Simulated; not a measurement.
A set of 12 reactions (redistribution), with CCSD(T)/CBS values in kJ/mol:

| reaction | ΔE |
| --- | --- |
| `B[O][AlH][BH2]` + `[CH3][AlH][CH2][GeH3]` → `[BH2][AlH][AlH][CH3]` + `BO[CH2][GeH3]` | 251.6 |
| `Cl[SiH2]C[SiH2]Cl` + `[NH2][AlH][SiH2]O` → `N[SiH2]C[SiH2]Cl` + `O[SiH2][AlH][Cl]` | -22.7 |
| `[Cl][AlH][GeH3]` + `O[CH2][Ga]([F])[Cl]` → `[F][Ga]([Cl])[GeH3]` + `O[CH2][AlH][Cl]` | -17.7 |
| `C[CH2][Sn][NH2]` + `SB(S)Br` → `[NH2][Sn][Br]` + `CCB(S)S` | -121.3 |
| `[SiH3]C=S` + `[F][GaH][CH2]S` → `F[SiH2]C=S` + `S[CH2][GaH2]` | -42.6 |
| `Cl[SiH2]C[SiH2]Cl` + `C[Se]CO` → `C[Se][SiH2]Cl` + `OCC[SiH2]Cl` | -45.1 |
| `[NH2][Cd][SH]` + `CCB(O)CC` → `C[CH2][Cd][NH2]` + `CCB(O)S` | 47.8 |
| `C=[CH][GeH2][SiH3]` + `O[SiH2][SeH]` → `[SiH3][SiH2][SeH]` + `C=[CH][GeH2][OH]` | 82.4 |
| `C=C(F)[SiH2]Cl` + `[CH3][Mg][NH2]` → `C=C(F)[SiH2]N` + `[CH3][Mg][Cl]` | -105.9 |
| `CC(N)BF` + `N[SiH2][AlH2]` → `F[BH][AlH2]` + `CC(N)[SiH2]N` | 48.4 |
| `Cl[SiH2][S][GeH3]` + `BSCS` → `BS[CH2][GeH3]` + `SS[SiH2]Cl` | 48.6 |
| `[Cl][AlH][GeH3]` + `O[Si](F)(Cl)Br` → `[F][Al]([Cl])[GeH3]` + `O[SiH](Cl)Br` | -49.9 |

Isolated molecules relaxed with PBE0-D4/def2-TZVP; ΔE leaves out vibrations. CCSD(T)/CBS adds triple-zeta CCSD(T) − MP2 to the extrapolated MP2 energy (def2 sets, frozen cores). Functionals use def2-TZVPP. B3LYP here is the variant with VWN-RPA as its local correlation; programs differ in this. def2 core potentials past Kr. For Br, Cd, Ga, Ge, Mg, Se, Sn outer-core shells are correlated without core-valence functions, which leaves a few kJ/mol of doubt a bond. Scalar relativity is left out up to krypton. Each species was taken in one conformer, which may not be the lowest. Close contacts that the SMILES don't draw, and that count in the energies: S···Ga 2.77 Å in `[F][GaH][CH2]S`; Ga···S 2.62 Å in `S[CH2][GaH2]`.

Q: Give the mean, mean absolute and largest difference (level minus CCSD(T)/CBS, kJ/mol) for: PBE-D4, B3LYP-D4, ωB97X-V, ωB97M-V, B2PLYP, PBE0, MP2/def2-TZVPP, SCS-MP2/def2-TZVPP, CCSD/def2-TZVPP, CCSD(T)/def2-TZVPP, HF/def2-QZVPP, SCS-MP2/def2-QZVPP, HF/CBS(def2), CCSD/CBS(def2). (An estimate is asked.)

A: The calculation gave: 
```tsv
level	mean	mean absolute	largest
PBE-D4	-2.7	7.2	-36.6
B3LYP-D4	-1.5	3.3	-8.3
ωB97X-V	-1.0	3.8	-8.9
ωB97M-V	-0.2	2.7	-5.9
B2PLYP	-0.1	2.9	6.3
PBE0	-1.8	5.1	-24.6
MP2/def2-TZVPP	1.9	5.0	16.5
SCS-MP2/def2-TZVPP	1.4	4.1	-9.8
CCSD/def2-TZVPP	0.5	2.5	4.2
CCSD(T)/def2-TZVPP	0.5	3.3	-7.2
HF/def2-QZVPP	0.0	10.1	-24.9
SCS-MP2/def2-QZVPP	1.2	3.2	13.8
HF/CBS(def2)	0.0	10.1	-25.0
CCSD/CBS(def2)	0.1	1.7	4.5
```

The largest T1 diagnostic in the set is 0.015, for `[SiH3]C=S` (customary mark 0.02).

CCSD(T)/CBS is a level of theory with its own doubt, and the functionals carry their triple-zeta basis error, so these figures describe this set and don't rank the functionals.

Wall-clock times of runs on species here (5 to 17 atoms): PBE-D4/def2-TZVPP single point (46 runs), 0.75 to 8.5 s each on 2 to 8 threads; B3LYP-D4/def2-TZVPP single point (46 runs), 0.95 to 18 s each on 2 to 8 threads; B97M-V/def2-TZVPP single point (35 runs), 2.3 to 21 s each on 2 to 8 threads; MP2/def2-QZVPP single point (44 runs), 5.5 to 48 s each on 2 to 8 threads, plus one NVIDIA H100 GPU for one of the runs; CCSD(T)/def2-QZVPP single point (2 runs), 11 s to 1.7 min each on 2 to 4 threads, plus one NVIDIA H100 GPU for one of the runs; CCSD(T)/def2-TZVPP single point (46 runs), 2.9 s to 12 min each on 2 to 8 threads, plus one NVIDIA H100 GPU for 3 of the runs. They ran on various AMD EPYC, Arm Neoverse and Intel Xeon processors (where recorded). Some hosts and some GPUs were shared, so the times are rough. The program was a development build.
